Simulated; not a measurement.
Mt0.125+, 108.875 electrons, occupied as [Rn] 5f14 6d6.875 7s2 (fractional occupations, a model configuration).

Method: Dirac Kohn-Sham, LDA (Slater exchange, Perdew-Wang correlation), spin-unpolarised, spherical densities, finite nucleus; open shells are shared between the two j in proportion to 2j + 1; Fermi nuclear charge, rms radius 6.02 fm (estimated from 0.836 A^(1/3) + 0.57 fm); computed with a radial shooting solver on a logarithmic mesh with Libxc functionals.

Energy parts (hartree):
| part | energy |
|---|---|
| total | -43929.1764 |
| kinetic | 60833.9384 |
| electron-nucleus | -119945.4894 |
| Hartree | 15826.1091 |
| exchange-correlation | -643.7344 |

Orbitals (lengths in bohr, moments of r in powers of bohr; r(max) is where P^2 peaks):
orbital   occ.  eigenvalue (hartree)    r(max)       <r^4>      <r^2>
1s1/2        2             -6528.790  0.005683   7.451e-08  0.0001554
2s1/2        2             -1308.796   0.03654   9.111e-06   0.002217
2p1/2        2             -1274.120   0.02425   4.815e-06   0.001443
2p3/2        4             -932.8722   0.03573  0.00001329   0.002592
3s1/2        2             -347.7144    0.1048   0.0003268    0.01458
3p1/2        2             -330.7579   0.09548   0.0002649    0.01277
3p3/2        4             -248.7919    0.1178   0.0005507    0.01874
3d3/2        4             -221.9676   0.08922   0.0003332    0.01375
3d5/2        6             -207.4629   0.09477   0.0004027    0.01528
4s1/2        2             -97.51733    0.2320    0.006185    0.06574
4p1/2        2             -89.28429    0.2262    0.005986    0.06392
4p3/2        4             -66.19081    0.2674     0.01128    0.08835
4d3/2        4             -53.26990    0.2534     0.01080    0.08428
4d5/2        6             -49.43014    0.2642     0.01262    0.09133
4f5/2        6             -32.42647    0.2167     0.01060    0.07908
4f7/2        8             -31.30982    0.2213     0.01140    0.08220
5s1/2        2             -24.44954    0.4638     0.09188     0.2570
5p1/2        2             -20.82466    0.4688      0.1014     0.2679
5p3/2        4             -14.33785    0.5476      0.1922     0.3689
5d3/2        4              -9.03837    0.5689      0.2640     0.4232
5d5/2        6              -8.10656    0.5918      0.3132     0.4606
6s1/2        2              -4.13889    0.9346       1.773      1.120
6p1/2        2              -2.89677    0.9875       2.480      1.307
5f5/2        6              -1.95997    0.6495      0.8339     0.6916
5f7/2        8              -1.77892    0.6630      0.9323     0.7283
6p3/2        4              -1.66057     1.189       5.822      1.980
7s1/2        2              -0.34284     2.269       102.1      8.068
6d3/2     2.75              -0.31890     1.482       31.24      4.119
6d5/2    4.125              -0.23588     1.582       47.46      4.975

The highest occupied level is 6d5/2 at -6.419 eV. The electron density at the nucleus is 2.662e+07 e/bohr^3. The density falls to 0.001 e/bohr^3 at r = 4.51 bohr. Summed over all electrons, <r^2> = 80.64 bohr^2, which gives a Langevin (diamagnetic) susceptibility term of -63.9 x 10^-6 cm^3/mol.

The run behind this took 0.22 s of wall time on one thread (processor not recorded).
